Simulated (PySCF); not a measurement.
Telling isomers of C6H9N apart by NMR

How the numbers were obtained: structure optimised with GFN2-xTB, B3LYP/pcJ-1 coupling constants (spin–dipole term left out of most H,H and C,H couplings), shieldings: GIAO PBE0/pcSseg-1, in PySCF 2.14.0 with density-fitted response routines (one computed conformer, rapidly exchanging positions averaged, gas phase, non-relativistic Hamiltonian).

References, each an isolated molecule treated in the same way: ¹H (31.72 ppm) and ¹³C (186.93 ppm) against TMS. Multiplet labels drop J under 1 Hz and among equivalent protons, and merge close values. Unscaled 3J(H,H) run several per cent high. Where no couplings were computed, multiplicities follow the n + 1 count of equivalent neighbours, and m marks all less simple cases (inequivalent or close neighbours, rings, F or P nearby). Shifts are as computed. Against solution values, carbons near 30 ppm lie about +3 ppm off and those near 130 ppm about +5 ppm. Of 1211 compounds with measured shifts, 218 miss one by over three times the rms of a fit or turn the order of signals round; such compounds aren't used in these exercises.

(1) Tabulate the signals of `C=C(C)[C@H](C)C#N`, `C=CC(C)(C)C#N` and their relative energies.

(2) What is the quickest way to tell C=C(C)[C@H](C)C#N from C=CC(C)(C)C#N?

## Answers

(1) 
```json
{"SMILES": "C=C(C)[C@H](C)C#N", "carbon types": "2×C 1×CH 1×CH2 2×CH3", "δC": "152.3, 125.8, 120.8, 35.5, 21.7, 20.3", "δH": "5.23 (q, 1H), 5.22 (q, 1H), 3.15 (q, 1H), 2.08 (t, 3H), 1.43 (d, 3H)", "E rel. (kcal/mol)": "0.0"}
{"SMILES": "C=CC(C)(C)C#N", "carbon types": "2×C 1×CH 1×CH2 2×CH3", "δC": "149.0, 127.9, 123.6, 35.6, 30.9", "δH": "6.13 (m, 1H), 5.89 (m, 1H), 5.60 (m, 1H), 1.43 (s, 6H)", "E rel. (kcal/mol)": "2.4"}
```

Energies are electronic energies at PBE0/pcSseg-1 on these geometries, without zero-point or thermal terms, each for the one conformer computed, which needn't be the lowest.

(2) Count the carbon signals: 6 against 5. The first has an allylic sp3 CH at 35.5 ppm, the second an alkene CH at 149.0 ppm. Their most deshielded carbons lie at 152.3 and 149.0 ppm. In the proton spectra the most deshielded non-exchanging signals are 5.23 (q, J = 1.9 Hz, 1H) and 6.13 (m, 1H).

Wall time of the runs with 16 atoms in the input: PBE0/pcSseg-1 NMR shielding (2 runs), 19 to 20 s each on one thread (processor not recorded); B3LYP/pcJ-1 indirect spin-spin coupling, 1.9 min on one thread of Arm Neoverse N1. Each time covers all that its run computed. Some hosts were shared, so the times are rough.
